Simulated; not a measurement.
The same path of B₂H₅NOSi (10 atoms, charge 0, multiplicity 1) was run twice with different band settings. Lost on the way: Si2–H7. Made: O1–H7.

All numbers below come from RKS PBE-D4/def2-SVP.

Relaxed end points:

```xyz
10
Properties=species:S:1:pos:R:3
O -0.526 0.615 2.302
Si 0.316 0.362 0.858
B 0.117 -1.322 -0.237
N 0.089 -0.562 -1.462
B -0.382 0.724 -1.011
H -0.183 1.343 2.848
H 1.760 0.783 1.006
H -0.103 -2.517 -0.188
H 0.068 -0.932 -2.420
H -1.073 1.455 -1.693
```

```xyz
10
Properties=species:S:1:pos:R:3
O -0.036 1.001 2.037
Si 1.145 0.705 0.264
B 0.336 -1.048 -0.330
N 0.174 -0.597 -1.688
B -0.290 0.656 -1.157
H 0.576 0.993 2.800
H -0.565 0.182 2.126
H -0.034 -2.133 0.088
H 0.036 -1.081 -2.580
H -1.259 1.273 -1.557
```

Common settings: movable images 5; climbing image yes; spring 5.0 eV/Å²; optimiser quadratic models (default); start path through a guess of the saddle point; iteration limit 60; end points relaxed.

| run | force threshold |
| --- | --- |
| 1 | 0.03 eV/Å |
| 2 | 0.5 eV/Å |

Task: What does each run give, and how far can it be trusted?

Result: Run 1: converged after 23 iterations, highest image 2.594 eV above the first end. Neighbouring images differ by up to 2.1 eV, so the band resolves the path poorly. A vibrational analysis at the climbing image gives one clearly imaginary mode, 1255i cm⁻¹: a first-order saddle point.
Run 2: converged after 18 iterations, highest image 2.614 eV above the first end. The threshold of 0.5 eV/Å is loose, so the images may lie well off the minimum-energy path. Neighbouring images differ by up to 2.0 eV, so the band resolves the path poorly. The order of the stationary point at the top wasn't checked.
The orbitals stay closed-shell, which can raise the energy where a bond breaks towards radicals; this wasn't checked here.

Wall times: PBE-D4/def2-SVP relaxation (2 runs, 10 atoms), 22 to 31 s each; PBE-D4/def2-SVP vibrational analysis, 35 s; PBE-D4/def2-SVP path search (2 runs, 10 atoms), 90 s to 1.9 min each. They ran on 2 threads of AMD EPYC 9R14 (Zen 4). Launch command: `dft run input.yaml --threads 2 --pin off --max-ram 3072MiB --backend cpu --events-out ev --progress --plain --runs-dir out`. The times give a sense of scale, and aren't a controlled comparison. The hosts were shared with other jobs. The program was a development build.
